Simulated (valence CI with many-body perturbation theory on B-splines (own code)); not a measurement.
Level structure of Th85+

Method: configuration interaction combined with many-body perturbation theory (CI+MBPT): three valence electrons over a frozen Dirac-Fock core [He], radial functions for each j: 11 s, 11 p, 9 d, 7 f, 5 g, 2 h, 1 i, with the one-electron correlation potential Σ1, the two-electron term Σ2, the three-electron term Σ3, Breit, model QED; selected CI, second order for the rest (own B-spline code, finite nucleus).

No measured spectrum was set against this ion. As an estimate, large intervals hold to a few tenths of a per cent, small ones and those within an open d or f shell to about a per cent.

Levels 1 to 45 of 105, with energies above the lowest level, (2s^2 2p1/2) J=1/2. "Leading %" is the weight of the configuration and term that name the level; weights of strongly mixed levels are sums over their largest components and can fall short. In the jj column 3d3/2^4 stands for four electrons in 3d with j = 3/2. Lifetimes count E1, E2, E3, M1 and M2 decay at the calculated energies, and are blank where another channel may lead or the interval is too uncertain; long ones can be off by a factor of two.

```
No.  Configuration  Term    J  E (Ry)  Leading %              Leading jj  Lifetime  Second component
  1          2s²2p   ²P°  1/2     0.0        100      2s^2 2p1/2 (100 %)                            
  2          2s2p²    ⁴P  1/2    28.5         47      2s 2p1/2^2 (100 %)   22.4 ps     32 % 2s2p² ²S
  3          2s²2p   ²P°  3/2   269.8         99       2s^2 2p3/2 (99 %)   1.64 ps                  
  4          2s2p²    ⁴P  3/2   290.1         89  2s 2p1/2 2p3/2 (100 %)    874 fs      8 % 2s2p² ²D
  5          2s2p²    ²D  5/2   293.2         65  2s 2p1/2 2p3/2 (100 %)   56.8 ps     35 % 2s2p² ⁴P
  6          2s2p²    ²P  1/2   300.7         68  2s 2p1/2 2p3/2 (100 %)   10.4 fs     32 % 2s2p² ⁴P
  7          2s2p²    ²D  3/2   300.7         60  2s 2p1/2 2p3/2 (100 %)   11.0 fs     39 % 2s2p² ²P
  8            2p³   ²P°  3/2   329.9         49    2p1/2^2 2p3/2 (99 %)   14.6 fs      27 % 2p³ ²D°
  9          2s2p²    ⁴P  5/2   561.2         65      2s 2p3/2^2 (100 %)   45.5 fs     35 % 2s2p² ²D
 10          2s2p²    ²S  1/2   571.8         67      2s 2p3/2^2 (100 %)   13.4 fs     21 % 2s2p² ⁴P
 11          2s2p²    ²P  3/2   571.8         57      2s 2p3/2^2 (100 %)   7.01 fs     32 % 2s2p² ²D
 12            2p³   ⁴S°  3/2   594.7         56   2p1/2 2p3/2^2 (100 %)   7.16 fs      44 % 2p³ ²D°
 13            2p³   ²D°  5/2   596.2        100   2p1/2 2p3/2^2 (100 %)   7.40 fs                  
 14            2p³   ²P°  1/2   602.0        100   2p1/2 2p3/2^2 (100 %)   6.87 fs                  
 15            2p³   ²P°  3/2   868.7         51         2p3/2^3 (100 %)   4.78 fs      28 % 2p³ ²D°
 16          2s²3s    ²S  1/2  1254.5         98          2s^2 3s (98 %)   1.23 fs                  
 17          2s²3p   ²P°  1/2  1263.7         97       2s^2 3p1/2 (97 %)   32.5 fs                  
 18         2s2p3s   ⁴P°  1/2  1273.7         86      2s 2p1/2 3s (99 %)   1.36 fs   13 % 2s2p3s ²P°
 19         2s2p3s   ⁴P°  3/2  1276.1         57     2s 2p1/2 3s (100 %)   1.24 fs   43 % 2s2p3s ²P°
 20         2s2p3s   ²P°  1/2  1279.4         96      2s 2p1/2 3s (99 %)   1.49 fs                  
 21         2s2p3p    ⁴D  1/2  1281.3         72  2s 2p1/2 3p1/2 (100 %)   1.97 fs    22 % 2s2p3p ²P
 22         2s2p3p    ⁴D  3/2  1283.7         38  2s 2p1/2 3p1/2 (100 %)    796 as    35 % 2s2p3p ²D
 23         2s2p3p    ⁴P  1/2  1288.7         44   2s 2p1/2 3p1/2 (99 %)   1.40 fs    32 % 2s2p3p ²S
 24          2p²3s    ⁴P  1/2  1307.2         44       2p1/2^2 3s (98 %)   1.53 fs     32 % 2p²3s ²S
 25          2p²3p   ²P°  1/2  1314.2         47    2p1/2^2 3p1/2 (98 %)    506 as    37 % 2p²3p ⁴D°
 26          2s²3p   ²P°  3/2  1343.3         98       2s^2 3p3/2 (98 %)   25.6 fs                  
 27          2s²3d    ²D  3/2  1348.6         98       2s^2 3d3/2 (98 %)    232 as                  
 28         2s2p3p    ⁴P  3/2  1362.4         31  2s 2p1/2 3p3/2 (100 %)   2.85 fs    26 % 2s2p3p ⁴D
 29         2s2p3p    ²D  5/2  1364.8         43   2s 2p1/2 3p3/2 (94 %)   4.73 fs    38 % 2s2p3p ⁴D
 30         2s2p3p    ²D  3/2  1365.5         42  2s 2p1/2 3p3/2 (100 %)   1.30 fs    26 % 2s2p3p ²P
 31         2s2p3p    ²P  1/2  1365.8         45  2s 2p1/2 3p3/2 (100 %)    797 as    21 % 2s2p3p ²S
 32         2s2p3d   ⁴F°  3/2  1366.7         67  2s 2p1/2 3d3/2 (100 %)    880 as   14 % 2s2p3d ²D°
 33          2s²3d    ²D  5/2  1368.7         93       2s^2 3d5/2 (93 %)    291 as                  
 34         2s2p3d   ²F°  5/2  1369.3         37  2s 2p1/2 3d3/2 (100 %)   1.51 fs   37 % 2s2p3d ⁴F°
 35         2s2p3d   ²P°  3/2  1370.8         30  2s 2p1/2 3d3/2 (100 %)    201 as   25 % 2s2p3d ²D°
 36         2s2p3d   ⁴D°  1/2  1371.1         52  2s 2p1/2 3d3/2 (100 %)    191 as   42 % 2s2p3d ²P°
 37         2s2p3d   ⁴P°  5/2  1387.2         32  2s 2p1/2 3d5/2 (100 %)    277 as   30 % 2s2p3d ⁴D°
 38         2s2p3d   ²F°  7/2  1389.7         42  2s 2p1/2 3d5/2 (100 %)    281 as   35 % 2s2p3d ⁴F°
 39         2s2p3d   ²P°  3/2  1390.6         36   2s 2p1/2 3d5/2 (91 %)    299 as   28 % 2s2p3d ²D°
 40         2s2p3d   ²F°  5/2  1390.7         44  2s 2p1/2 3d5/2 (100 %)    280 as   27 % 2s2p3d ²D°
 41          2p²3p   ²P°  3/2  1395.5         33    2p1/2^2 3p3/2 (90 %)    937 as    17 % 2p²3p ⁴D°
 42          2p²3d    ²D  3/2  1399.2         44    2p1/2^2 3d3/2 (98 %)   1.46 fs     31 % 2p²3d ⁴F
 43          2p²3d    ²D  5/2  1419.9         37    2p1/2^2 3d5/2 (99 %)    282 as     18 % 2p²3d ⁴D
 44         2s2p3s   ⁴P°  5/2  1544.4        100     2s 2p3/2 3s (100 %)   1.86 fs                  
 45         2s2p3s   ²P°  3/2  1547.2         75     2s 2p3/2 3s (100 %)   1.07 fs   25 % 2s2p3s ⁴P°
```

The ionisation energy to 2s² ¹S0 of the next ion comes out as 29961 eV (NIST: 29970 ± 220 eV (theoretical)). All 105 levels together are meant to be complete up to 1698.4 Ry.

Run time: the calculation behind this needed 96 s of wall time on one thread of Arm Neoverse V2. The host was shared with other jobs, which can slow a run.
